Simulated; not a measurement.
The plutonium ion Pu26+, 68 electrons, occupied as [Xe] 4f14. All-electron calculation, Dirac Kohn-Sham, relativistic LDA (MacDonald-Vosko exchange, VWN5 correlation), spin-unpolarised, spherical densities, finite nucleus; Fermi nuclear charge, rms radius 5.8948 fm. Program: a radial shooting solver on a logarithmic mesh with Libxc functionals.

Normalised radial functions P(r) = r R(r) (large component), r in bohr:

```
   r/bohr * 4f7/2, o 5s1/2, + 5p1/2 (the largest magnitude, 1.78, reaches the edge; | marks zero, & curves that meet)
 0.002015                             *+  o
 0.002624                             *+  o
 0.003417                             * +  o
 0.004449                             * +  o
 0.005793                             *  + o
 0.007543                             *  +o
 0.009901                             *  o+
  0.01289                             *o    +
  0.01679                            o*      +
  0.02186                         o   *      +
  0.02846                      o      *      +
  0.03706                      o      |*   +
  0.04826                        o    |&
  0.06335                        +    |o *
  0.08249                    +        |    * o
   0.1074                    +        |         &
   0.1399                          +  |    o          *
   0.1821                       o     |       +             *
   0.2371               o             |             +            *
   0.3088                    o        |       +                  *
   0.4053                     +       |        o            *
   0.5278       +                     |             *       o
   0.6872       +                     |      *              o
   0.8948                +            | *         o
    1.165                         +   *  o
    1.517                            +&
    1.976                             &
```

4f7/2: eigenvalue -1055.5 eV, 0 radial nodes, <r> = 0.335 bohr, 90 % of the charge inside 0.515 bohr. 5s1/2: eigenvalue -937.56 eV, 4 radial nodes at r = 0.0149, 0.0617, 0.160, 0.359 bohr, <r> = 0.608 bohr, 90 % of the charge inside 0.849 bohr. 5p1/2: eigenvalue -869.33 eV, 3 radial nodes at r = 0.0508, 0.151, 0.358 bohr, <r> = 0.621 bohr, 90 % of the charge inside 0.873 bohr.

Time and hardware: the calculation behind this took 0.15 s of wall time on one thread (processor not recorded).
